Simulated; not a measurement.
Values are calculated unless marked as measured or tabulated.
Fr5+, 82 electrons, occupied as [Hg] 6p2 (the NIST ground configuration). Level of theory: Dirac Kohn-Sham, PBE, spin-unpolarised, spherical densities, finite nucleus; open shells fill j = l - 1/2 first; Fermi nuclear charge, rms radius 5.6951 fm (a radial shooting solver on a logarithmic mesh with Libxc functionals).

Radial electron density D(r) = 4 pi r^2 rho(r):

r (bohr),D(r) (e/bohr)
0.00162,32.46
0.002178,46.58
0.002928,64.60
0.003937,85.67
0.005293,107.1
0.007117,124.1
0.009492,131.2
0.01276,126.6
0.01716,117.2
0.02307,118.8
0.03101,140.7
0.0417,164.2
0.05606,157.0
0.07537,134.0
0.1013,145.1
0.1352,157.2
0.1817,115.0
0.2443,95.72
0.3285,110.5
0.4416,74.44
0.5937,38.47
0.7982,30.10
1.073,18.64
1.443,8.573
1.924,3.540
2.587,0.8404
3.479,0.07621
4.677,0.001767

D(r) has 4 maxima, at r = 0.00980, 0.0455, 0.127, 0.321 bohr, and minima at 0.0195, 0.0810, 0.227 bohr, inside which lie 2.04, 11.01, 30.07 electrons.

Time and hardware: the run behind this took 0.18 s on one thread (processor not recorded).
